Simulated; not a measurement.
Values are calculated unless marked as measured or tabulated.
Fm64+, 36 electrons, occupied as [Kr].

Level of theory: Dirac Kohn-Sham, PBE, spin-unpolarised, spherical densities, finite nucleus; Fermi nuclear charge, rms radius 5.89 fm (estimated from 0.836 A^(1/3) + 0.57 fm) (a radial shooting solver on a logarithmic mesh with Libxc functionals).

Energy parts (eV):
part                       energy
total                  -854121.26
kinetic                1125071.60
electron-nucleus      -2110279.51
Hartree                 141945.50
exchange-correlation    -10858.85

Orbitals (lengths in bohr, moments of r in powers of bohr; <r^-3> diverges for s and p1/2; r(90%) holds 90 % of the orbital's charge):
[
 {"orbital": "1s1/2", "occ.": "2", "eigenvalue (eV)": "-146092.4", "<r^-3>": "-", "<1/r>": "143.4", "r(90%)": "0.0225", "small-component weight": "1.55e-01"},
 {"orbital": "2s1/2", "occ.": "2", "eigenvalue (eV)": "-31363.27", "<r^-3>": "-", "<1/r>": "37.07", "r(90%)": "0.0788", "small-component weight": "3.73e-02"},
 {"orbital": "2p1/2", "occ.": "2", "eigenvalue (eV)": "-30512.92", "<r^-3>": "-", "<1/r>": "37.13", "r(90%)": "0.0676", "small-component weight": "3.75e-02"},
 {"orbital": "2p3/2", "occ.": "4", "eigenvalue (eV)": "-24655.46", "<r^-3>": "48190", "<1/r>": "25.15", "r(90%)": "0.0826", "small-component weight": "3.06e-02"},
 {"orbital": "3s1/2", "occ.": "2", "eigenvalue (eV)": "-10876.34", "<r^-3>": "-", "<1/r>": "13.55", "r(90%)": "0.189", "small-component weight": "1.33e-02"},
 {"orbital": "3p1/2", "occ.": "2", "eigenvalue (eV)": "-10492.99", "<r^-3>": "-", "<1/r>": "13.47", "r(90%)": "0.181", "small-component weight": "1.33e-02"},
 {"orbital": "3p3/2", "occ.": "4", "eigenvalue (eV)": "-9065.863", "<r^-3>": "12940", "<1/r>": "10.30", "r(90%)": "0.207", "small-component weight": "1.13e-02"},
 {"orbital": "3d3/2", "occ.": "4", "eigenvalue (eV)": "-8484.528", "<r^-3>": "2324", "<1/r>": "10.17", "r(90%)": "0.183", "small-component weight": "1.11e-02"},
 {"orbital": "3d5/2", "occ.": "6", "eigenvalue (eV)": "-8206.227", "<r^-3>": "1700", "<1/r>": "9.589", "r(90%)": "0.190", "small-component weight": "1.07e-02"},
 {"orbital": "4s1/2", "occ.": "2", "eigenvalue (eV)": "-5215.070", "<r^-3>": "-", "<1/r>": "6.431", "r(90%)": "0.363", "small-component weight": "6.03e-03"},
 {"orbital": "4p1/2", "occ.": "2", "eigenvalue (eV)": "-5042.121", "<r^-3>": "-", "<1/r>": "6.357", "r(90%)": "0.359", "small-component weight": "5.95e-03"},
 {"orbital": "4p3/2", "occ.": "4", "eigenvalue (eV)": "-4552.809", "<r^-3>": "4653", "<1/r>": "5.244", "r(90%)": "0.396", "small-component weight": "5.30e-03"}
]

The highest occupied level is 4p3/2 at -4552.8 eV. The electron density at the nucleus is 1.218e+07 e/bohr^3. Summed over all electrons, <r^2> = 0.9945 bohr^2, which gives a Langevin (diamagnetic) susceptibility term of -0.788 x 10^-6 cm^3/mol. For comparison, the ionisation energy in NIST's Atomic Spectra Database is 4586 eV (theoretical). In exact Kohn-Sham theory the highest level is minus the ionisation energy, but local and semilocal functionals leave it too shallow, through self-interaction and a potential that decays too fast; potentials with the right tail come closer.

The run behind this took 0.09 s of wall time on one thread (processor not recorded).
